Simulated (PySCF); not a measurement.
Lowest triplet excitation (TDA) (eV) of eight silicon and germanium compounds: TDA-PBE beside TDA-CAM-B3LYP, computed with PySCF for isolated molecules in the bases named; differences from unrounded values. The eight are the first of their class met in an unordered collection, after screening for sound electronic states; none was chosen by its value. Each molecule has one DFT geometry for both levels.

```json
[
 {"molecule": "aminosilylimino(oxo)methane (CH₄N₂OSi), SMILES [SiH2](N=C=O)N", "basis": "def2-SVPD", "TDA-CAM-B3LYP": "6.35", "TDA-PBE": "5.61", "difference": "-0.75"},
 {"molecule": "C3H6FNSi, SMILES N#CCC[SiH2]F", "basis": "def2-SVPD", "TDA-CAM-B3LYP": "6.26", "TDA-PBE": "6.25", "difference": "0.00"},
 {"molecule": "H₁₁NSi₄, SMILES N([SiH3])[SiH2][SiH2][SiH3]", "basis": "def2-SVPD", "TDA-CAM-B3LYP": "5.21", "TDA-PBE": "4.45", "difference": "-0.75"},
 {"molecule": "GeCl₄, SMILES [Cl][Ge]([Cl])([Cl])[Cl]", "basis": "def2-SVPD", "TDA-CAM-B3LYP": "5.70", "TDA-PBE": "4.72", "difference": "-0.98"},
 {"molecule": "C₃H₆GeO, SMILES C#CC[O][GeH3]", "basis": "def2-SVPD", "TDA-CAM-B3LYP": "5.21", "TDA-PBE": "4.91", "difference": "-0.30"},
 {"molecule": "CH8N2OSi, SMILES CN[Si@@H](N)O", "basis": "def2-SVPD", "TDA-CAM-B3LYP": "6.14", "TDA-PBE": "5.16", "difference": "-0.98"},
 {"molecule": "C₃H₇ClSi, SMILES Cl[SiH2]C1CC1", "basis": "def2-SVPD", "TDA-CAM-B3LYP": "7.10", "TDA-PBE": "6.22", "difference": "-0.87"},
 {"molecule": "CH₇BOSi, SMILES CBO[SiH3]", "basis": "def2-SVPD", "TDA-CAM-B3LYP": "5.84", "TDA-PBE": "5.36", "difference": "-0.48"}
]
```

TDA-PBE lies below TDA-CAM-B3LYP in 7 and above it in 0 of the eight; the mean signed difference is -0.64 and the largest -0.98 eV.
